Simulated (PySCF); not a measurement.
**How methods differ on the excitation energy of Ac(2+)**

Ac(2+) [Rn] 7s1 (2S) → Ac(2+) [Rn] 7p1 (2P), as a difference of total energies. Computed with PySCF 2.14 in cc-pVDZ-X2C, with scalar relativity by spin-free X2C-1e. Correlated levels: valence: [Xe] 4f14 5d10 frozen. The calculations carry no spin-orbit coupling.

| method | excitation energy (cm⁻¹) |
| --- | --- |
| UHF | 33778 |
| MP2 (valence) | 35970 |
| SCS-MP2 (valence) | 35488 |
| CCSD (valence) | 35678 |
| CCSD(T) (valence) | 35786 |

A first-order spin-orbit estimate (lowest level to lowest level, LS coupling) adds -0.620 eV.

The basis was made for the ground configuration and has no added diffuse functions, so the excitation energy can come out too high.
